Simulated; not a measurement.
All-electron atom: Am LXXXVIII in [He] 2s2 2p4 (the NIST ground configuration). Calculated with a radial shooting solver on a logarithmic mesh with Libxc functionals: scalar-relativistic Kohn-Sham, r2SCAN, spin-polarised, spherical densities, finite nucleus; open shells are filled with parallel spins first (spin-orbit coupling, left out, can overturn this in heavy ions); meta-GGA in the generalised Kohn-Sham scheme; Fermi nuclear charge, rms radius 5.9048 fm.

Normalised radial functions P(r) = r R(r), r in bohr:

r,1s up,2p up
0.001475,4.1865,0.0852
0.001773,4.6508,0.1139
0.002131,5.1367,0.1521
0.002582,5.6559,0.2054
0.003104,6.1501,0.2731
0.003731,6.6210,0.3622
0.004485,7.0430,0.4784
0.00539,7.3849,0.6286
0.006531,7.6173,0.8300
0.007851,7.6816,1.0738
0.009437,7.5544,1.3747
0.01134,7.2088,1.7366
0.01374,6.6046,2.1777
0.01652,5.8083,2.6502
0.01986,4.8463,3.1468
0.02387,3.7963,3.6260
0.02892,2.7138,4.0438
0.03477,1.7921,4.2913
0.04179,1.0601,4.3170
0.05023,0.5494,4.0723
0.06086,0.2335,3.5273
0.07316,0.0845,2.7932
0.08794,0.0243,1.9756
0.1057,0.0053,1.2197
0.1281,0.0008,0.6193
0.154,0.0001,0.2643
0.1851,0.0000,0.0889

1s up: eigenvalue -135893 eV, 0 radial nodes, <r> = 0.0130 bohr, 90 % of the charge inside 0.0241 bohr. 2p up: eigenvalue -29095 eV, 0 radial nodes, <r> = 0.0499 bohr, 90 % of the charge inside 0.0813 bohr.

Time and hardware: the calculation behind this took 0.07 s (wall time) on one thread (processor not recorded).
